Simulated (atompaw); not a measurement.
## Scattering properties, PAW (atompaw) potential for zirconium (Zr)

| Quantity | Value |
| --- | --- |
| Element | zirconium |
| Generator | atompaw 4.2.0.5 |
| Type | PAW |
| Functional | PBE |
| Relativity | scalar-relativistic |
| Frozen core | [Kr] |
| Valence charge | 4 |
| Reference configuration | 4d2 5s2 5p0 |
| Partial waves | 5s (bound): rc 3.00 bohr; 5s channel at 0.05 Ry: rc 3.00 bohr; 5p (bound, empty): rc 3.00 bohr; 5p channel at 0.7 Ry: rc 3.00 bohr; 4d (bound): rc 3.00 bohr; 4d channel at 0.4 Ry: rc 3.00 bohr |
| Local potential | troulliermartins scheme with l = 3 at 1 Ry, radius 1.95 bohr |
| Core correction | smooth core density matched at 2.70 bohr |
| Augmentation charge | sinc compensation charge, radius 2.85 bohr; PAW radius 3.00 bohr; waves and projectors: custom polynom vanderbiltortho |

The phase is arctan(r·u′/u) with u = r·R(r), unwrapped; energies in Ry, scanned from -2 to 5 Ry. A pole is an energy at which the radial function vanishes at the test radius. The pseudo phase is shifted by a multiple of π to meet the all-electron one at the reference energy, and phase errors are pseudo minus all-electron; the curves can meet again beyond the range given. Levels narrower than the energy grid can be missing from the lists of poles.

Q: For each channel, where are the poles, and over which energies does the pseudopotential scatter like the atom?

A:

```csv
channel,radius (bohr),reference energy (Ry),"poles, all-electron","poles, pseudo",unbroken range about the reference energy with phases within 0.05 rad,phase error 1 Ry above the reference energy (rad)
s,3.02,-0.33,1.67,"1.65, 4.37",below 2.9,-0.000
p,3.02,-0.11,2.66,2.62,below 4.0,-0.000
d,3.02,-0.26,"0.13, 4.54","0.13, 4.40",the whole range,-0.000
```

Note: ghost states, extra bound levels that the all-electron valence spectrum of the same l lacks: s at -96.7 eV, p at -36.2 eV. A true bound ghost makes a file unfit for plane-wave use.

Phases in the p channel:

| E (Ry) | all-electron | pseudo |
| --- | --- | --- |
| -2.00 | 1.382 | 1.364 |
| -1.52 | 1.315 | 1.311 |
| -1.04 | 1.246 | 1.245 |
| -0.56 | 1.133 | 1.133 |
| -0.08 | 0.872 | 0.872 |
| 0.40 | 0.026 | 0.026 |
| 0.88 | -0.998 | -0.998 |
| 1.36 | -1.325 | -1.326 |
| 1.84 | -1.457 | -1.459 |
| 2.32 | -1.532 | -1.535 |
| 2.80 | -1.585 | -1.591 |
| 3.28 | -1.629 | -1.643 |
| 3.76 | -1.675 | -1.704 |
| 4.24 | -1.730 | -1.809 |
| 4.72 | -1.815 | -2.140 |

The atompaw run behind this took 5.3 s of wall time on one thread (processor not recorded).
